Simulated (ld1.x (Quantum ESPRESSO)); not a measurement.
Sm (Z = 62): PAW pseudisation with LDA (PZ), fully relativistic reference atom.

- Element: Sm (Z = 62)
- Generator: ld1.x (Quantum ESPRESSO) 7.5
- Type: PAW
- Functional: LDA (PZ)
- Relativity: fully relativistic
- Frozen core: [Kr]
- Valence charge: 26
- Reference configuration: 4d10 4f6 5s2 5p6 5d0.5 6s1.5 6p0
- Partial waves: 5s (bound): rcut 1.80, rcutus 2.15 bohr; 6s (bound): rcut 1.80, rcutus 2.15 bohr; 5p (bound): rcut 2.30, rcutus 3.20 bohr; 6p (bound, empty): rcut 2.30, rcutus 3.20 bohr; 4d (bound): rcut 1.00, rcutus 1.35 bohr; 5d (bound): rcut 1.00, rcutus 1.35 bohr; 4f (bound): rcut 0.90, rcutus 1.05 bohr; 4f channel at 0.15 Ry: rcut 0.90, rcutus 1.05 bohr
- Local potential: all-electron potential smoothed inside 1.85 bohr (lloc = -1)
- Core correction: a·sin(br)/r model core inside 1.00 bohr
- Augmentation charge: GAUSS, radius 0.80 bohr

Open shells are filled in proportion to 2j + 1 (rel_dist='average').

All-electron outer shells of the reference configuration (LDA (PZ), scalar-relativistic, ld1.x):

```tsv
shell	level (eV)	outermost node (bohr)	outermost maximum (bohr)
4s	-330.64	0.30	0.54
4p	-246.36	0.30	0.56
4d	-128.10	0.28	0.59
5s	-42.75	0.69	1.27
5p	-22.72	0.74	1.43
6s	-3.53	1.70	3.66
4f	-2.08	–	0.61
5d	-1.50	0.84	2.25
6p	-1.17	2.07	5.07
```

Does the generator finish with these settings?

No. ld1.x (Quantum ESPRESSO) 7.5 stopped with "run_pseudo: Errors in PS-KS equation": the pseudo-atom solver did not find the valence states with the expected number of nodes, which is the usual sign of a ghost state. Before that it printed "Warning: n=4, l=2 expected 1 nodes, found 0".

Run time: the calculation behind this lasted 2 s of wall time on one thread (processor not recorded).
